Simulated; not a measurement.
A set of 12 reactions (substitution), with CCSD(T)/CBS values in kJ/mol:

```tsv
reaction	ΔE
`CC(N)(O)S` + H₂S → `CC(O)(S)S` + NH₃	3.3
`OBCCCl` + HCl → `OBCCl` + `CCl`	21.3
`Cc1ccc(F)cc1` + `CNC` → `Cc1ccc(N(C)C)cc1` + H–F	-40.8
`N#COC=O` + `OC(F)[SiH3]` → `O=COC(F)[SiH3]` + `N#CO`	-28.3
`[SiH3]C1=C(Br)C1` + HCl → `ClC1=C(Br)C1` + SiH₄	94.0
`C[O][In]([F])[F]` + `[SH][GeH]` → `C[S][GeH]` + `[OH][In]([F])[F]`	-66.0
`CCCCCCCC#N` + `OCF` → `N#CCOCF` + `CCCCCC`	69.6
`[SiH3]C1=C(Br)C1` + HCl → `[SiH3]C1=C(Cl)C1` + HBr	9.0
`CNCC#CS` + `BO` → `BOC#CS` + `CNC`	98.5
`C[Si](C)(O)Cl` + `O[SiH]1C=N1` → `CO[SiH]1C=N1` + `C[SiH](O)Cl`	117.2
`C/N=C(\C)BO` + NH₃ → `C/N=C(\C)N` + `BO`	22.9
`C[S][Ga]([F])[F]` + `[OH][Ga]([OH])[SH]` → `C[O][Ga]([OH])[SH]` + `[F][Ga]([F])[SH]`	46.8
```

Calculated with an electronic-structure code (gas phase, PBE0-D4/def2-TZVP geometries, no zero-point term in ΔE). CBS: MP2 limit from def2 TZ/QZ plus the TZ coupled-cluster correction, frozen cores. This one scheme is used for every species. Double bonds are as drawn, so ΔE can hold a change between cis and trans. DFT in def2-TZVPP. B3LYP here is the variant with VWN-RPA as its local correlation; programs differ in this. def2 core potentials past Kr. For Br, Ga, Ge, In outer-core shells are correlated without core-valence functions, which leaves a few kJ/mol of doubt a bond. Scalar relativity is left out up to krypton. One conformer a species, not always the lowest.

Give the mean, mean absolute and largest difference (level minus CCSD(T)/CBS, kJ/mol) for: PBE-D4, PBE0-D4, B3LYP-D4, ωB97X-V, PBE, PBE0, HF/def2-TZVPP, SCS-MP2/def2-TZVPP, CCSD/def2-TZVPP, MP2/def2-QZVPP, SCS-MP2/def2-QZVPP, HF/CBS(def2), MP2/CBS(def2), CCSD/CBS(def2). (An estimate is asked.)

Computed: 
```json
{"level": "PBE-D4", "mean": "-4.6", "mean absolute": "6.0", "largest": "-15.7"}
{"level": "PBE0-D4", "mean": "-3.1", "mean absolute": "4.5", "largest": "-11.4"}
{"level": "B3LYP-D4", "mean": "-3.4", "mean absolute": "6.9", "largest": "-12.6"}
{"level": "ωB97X-V", "mean": "-2.0", "mean absolute": "7.3", "largest": "16.5"}
{"level": "PBE", "mean": "-3.8", "mean absolute": "8.0", "largest": "19.1"}
{"level": "PBE0", "mean": "-2.4", "mean absolute": "6.4", "largest": "16.4"}
{"level": "HF/def2-TZVPP", "mean": "0.7", "mean absolute": "13.4", "largest": "44.1"}
{"level": "SCS-MP2/def2-TZVPP", "mean": "-0.6", "mean absolute": "3.1", "largest": "-5.3"}
{"level": "CCSD/def2-TZVPP", "mean": "1.0", "mean absolute": "4.5", "largest": "9.8"}
{"level": "MP2/def2-QZVPP", "mean": "-0.6", "mean absolute": "4.6", "largest": "-15.6"}
{"level": "SCS-MP2/def2-QZVPP", "mean": "-0.6", "mean absolute": "1.5", "largest": "-4.1"}
{"level": "HF/CBS(def2)", "mean": "0.6", "mean absolute": "13.5", "largest": "44.0"}
{"level": "MP2/CBS(def2)", "mean": "-0.6", "mean absolute": "5.5", "largest": "-17.0"}
{"level": "CCSD/CBS(def2)", "mean": "0.9", "mean absolute": "1.8", "largest": "6.5"}
```

The largest T1 diagnostic in the set is 0.018, for `[OH][In]([F])[F]` (customary mark 0.02).

CCSD(T)/CBS is a level of theory with its own doubt, and the functionals carry their triple-zeta basis error, so these figures describe this set and don't rank the functionals.

Wall-clock times of runs on species here (2 to 24 atoms): PBE-D4/def2-TZVPP single point (42 runs), 0.2 to 23 s each on 2 to 5 threads, plus one NVIDIA H100 GPU for 4 of the runs; B3LYP-D4/def2-TZVPP single point (42 runs), 0.25 to 21 s each on 2 to 5 threads, plus one NVIDIA H100 GPU for 4 of the runs; wB97X-V/def2-TZVPP single point (42 runs), 0.4 to 19 s each on 2 to 5 threads, plus one NVIDIA H100 GPU for 4 of the runs; MP2/def2-QZVPP single point (31 runs), 4.3 to 54 s each on 2 to 5 threads, plus one NVIDIA H100 GPU for 5 of the runs; PBE0-D4/def2-TZVP relaxation (42 runs), 0.6 s to 1.8 min each on 2 to 5 threads, plus one NVIDIA H100 GPU for 5 of the runs; PBE0-D4/def2-TZVP vibrational analysis (28 runs), 1.2 s to 4 min each on 2 to 4 threads, plus one NVIDIA H100 GPU for one of the runs. They ran on various AMD EPYC, Arm Neoverse and Intel Xeon processors (where recorded). Some hosts and some GPUs were shared, and the program was a development build.
